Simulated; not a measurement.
The numbers below are computed, except where a source is named.
All-electron atom: Mo V in [Kr] 4d2 (the NIST ground configuration). Code: a radial shooting solver on a logarithmic mesh with Libxc functionals. Model: Dirac Kohn-Sham, PBE, spin-unpolarised, spherical densities, finite nucleus; open shells fill j = l - 1/2 first; Fermi nuclear charge, rms radius 4.4091 fm.

Spin-orbit splittings of the eigenvalues, e(l+1/2) - e(l-1/2), with zeta = 2 splitting/(2l+1) and mean radii in bohr:

shell,occ.,splitting (eV),zeta (eV),<r> j=l-1/2,<r> j=l+1/2
2p,6,106.6,71.04,0.1308,0.1353
3p,6,17.56,11.71,0.4232,0.4337
3d,10,3.327,1.331,0.4129,0.4163
4p,6,2.668,1.778,1.176,1.202
4d,2,0.3244,0.1298,1.513,1.523

The calculation behind this needed 0.15 s on one thread (processor not recorded).
